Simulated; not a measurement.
The cobalt ion Co2+, 25 electrons, occupied as [Ne] 3s1.5 3p6 3d7.5 (fractional occupations, a model configuration). Calculated with a radial shooting solver on a logarithmic mesh with Libxc functionals: non-relativistic Kohn-Sham, BP86, spin-polarised, spherical densities, point nucleus; open shells are filled with parallel spins first.

Local quantities along the radius. ELF = 1/(1 + alpha^2) is the electron localisation function; alpha = (tau - tau_W)/tau_unif compares the Pauli kinetic energy density with that of the uniform gas (summed over spins).

r (bohr),ELF,alpha
0.004715,1.000,0.01817
0.006139,1.000,0.02016
0.007994,0.999,0.02309
0.01049,0.999,0.02773
0.01366,0.999,0.03502
0.01779,0.998,0.04747
0.02317,0.995,0.07048
0.03017,0.986,0.1173
0.0396,0.951,0.2275
0.05156,0.807,0.4885
0.06714,0.478,1.045
0.08742,0.284,1.587
0.1138,0.391,1.249
0.1482,0.673,0.6975
0.1946,0.811,0.4825
0.2533,0.738,0.5959
0.3299,0.338,1.398
0.4296,0.210,1.938
0.5593,0.550,0.9046
0.7283,0.750,0.5779
0.956,0.711,0.6382
1.245,0.498,1.003
1.621,0.214,1.916
2.111,0.062,3.881
2.748,0.013,8.645
3.579,0.002,25.49
4.697,0.000,121.2

On this mesh the ELF has minima near r = 0.087, 0.37 bohr, which separate the shells, and maxima near 0.19 (0.81), 0.83 (0.75).

Self-consistent cycle (total energy in hartree, residual of the potential): 1: -1376.871767, 5e+00; 2: -1379.506708, 2e+00; 3: -1380.257356, 5e-01; 4: -1380.217414, 7e-01; 5: -1380.302964, 1e-01; 6: -1380.307555, 3e-02; 7: -1380.307715, 2e-04; 8: -1380.307715, 4e-04; 9: -1380.307715, 6e-06; 10: -1380.307715, 5e-05; 11: -1380.307715, 2e-05; 12: -1380.307715, 2e-07; 13: -1380.307715, 3e-08; 14: -1380.307715, 2e-08; 15: -1380.307715, 7e-10.

Time and hardware: the calculation behind this needed 0.13 s (wall time) on one thread (processor not recorded).
